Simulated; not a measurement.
Correlation energies from several functionals, in hartree. Species: Ne3+ [He] 2s2 2p3; Tc31+ [Ne] 3s2. Calculated with a radial shooting solver on a logarithmic mesh with Libxc functionals: non-relativistic Kohn-Sham, exchange-only PBE, spin-polarised, spherical densities, point nucleus. Every spin shell is full or empty, so the densities are truly spherical. Functionals are evaluated on that one density, not self-consistently.

functional,Ne3+,Tc31+
PW92,-0.50989,-1.4317
VWN5,-0.51283,-1.4369
PZ,-0.50097,-1.4352
Wigner,-0.28104,-0.66396
PBE,-0.19862,-0.50061
PBEsol,-0.24065,-0.60455
LYP,-0.22688,-0.60112
P86,-0.22182,-0.77233
PW91,-0.22477,-0.60762
AM05,-0.45597,-1.2939
OP (B88),-0.22945,-0.59185
TPSS,-0.20413,-0.50579
revTPSS,-0.21110,-0.51294
SCAN,-0.20103,-0.52076
B95,-0.23373,-0.78470

Run times: of two timed runs behind this, the shorter took 0.08 s of wall time and the longer 0.09 s, on one thread (processor not recorded).
